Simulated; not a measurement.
A made-up structure of CH$_{5}$BOSi, closed shell:

```xyz
9
angstrom
B -0.4253 1.7420 -0.1106
Si 0.4964 0.1016 0.4871
C 0.0054 -1.4658 -0.3351
O -0.4267 -1.2070 1.0097
H -1.6129 1.7363 -0.2322
H 0.1830 2.7187 -0.4325
H 1.8450 0.1506 1.1009
H -0.2881 -1.9924 1.5619
H 0.7369 -2.2680 -0.4240
```

It is relaxed with PBE-D4/def2-SVP and then PBE0-D4/def2-TZVP. Atoms count as bonded within 1.22 times the sum of their covalent radii (H–H: 0.88 Å). The end point is not checked to be a true minimum.

Task: Does its bonding change? (Judge from chemistry; the calculation decides.)

Result: Computed: Yes. Formed: none; broken: Si2–O4.

Where it ends: The first stage lowers the energy by 3.40 eV in 23 steps. It ends as CH₅BOSi ([BH2][SiH][CH][OH]):
```json
{"atom": "B1", "x (Å)": "-0.3525", "y (Å)": "1.7297", "z (Å)": "-0.4594"}
{"atom": "Si2", "x (Å)": "0.5273", "y (Å)": "0.5470", "z (Å)": "0.7748"}
{"atom": "C3", "x (Å)": "0.0981", "y (Å)": "-1.1379", "z (Å)": "0.4963"}
{"atom": "O4", "x (Å)": "0.5260", "y (Å)": "-2.2121", "z (Å)": "1.1684"}
{"atom": "H5", "x (Å)": "-1.0760", "y (Å)": "1.2141", "z (Å)": "-1.2617"}
{"atom": "H6", "x (Å)": "-0.2200", "y (Å)": "2.9159", "z (Å)": "-0.4684"}
{"atom": "H7", "x (Å)": "1.4738", "y (Å)": "0.8107", "z (Å)": "1.8835"}
{"atom": "H8", "x (Å)": "0.1362", "y (Å)": "-3.0161", "z (Å)": "0.8115"}
{"atom": "H9", "x (Å)": "-0.5992", "y (Å)": "-1.3355", "z (Å)": "-0.3199"}
```

Labels in which every atom is bracketed show which atoms are joined, not bond orders.

For scale, one of the runs: PBE0-D4/def2-TZVP relaxation, 160 basis functions, launched by `dft run in.yaml --threads 2 --pin off --events-out ev --progress --plain --max-ram 4352MiB`. The run took about 32 s on 2 CPU threads of an Arm Neoverse V2 (shared host).
